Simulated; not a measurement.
HBO, SMILES `B=O` (charge 0, multiplicity 1).

Cartesian coordinates (Å):
SMILES: B=O
```xyz
3

B     -0.0103    -0.0001     0.0000
O      1.1886     0.0072     0.0000
H     -1.1783    -0.0071     0.0000
```
Charge 0, multiplicity 1.

Frozen-core energies in cc-pVTZ from the program at a geometry from B3LYP-D3(BJ)/def2-TZVP; the HF reference has <S^2> = 0.00 and the T1 diagnostic is 0.020.

```
level    energy (Ha)
-------  -----------
HF        -100.20437
MP2       -100.53499
CCSD      -100.53834
CCSD(T)   -100.55290
```

Estimate the energies of CCSDT and CCSDT(Q), and give each level's difference from CCSDT(Q).


```
level     energy (Ha)  difference from CCSDT(Q) (mHa)
--------  -----------  ------------------------------
MP2        -100.53499                           19.06
CCSD       -100.53834                           15.71
CCSD(T)    -100.55290                            1.15
CCSDT      -100.55310                            0.95
CCSDT(Q)   -100.55405                            0.00
```
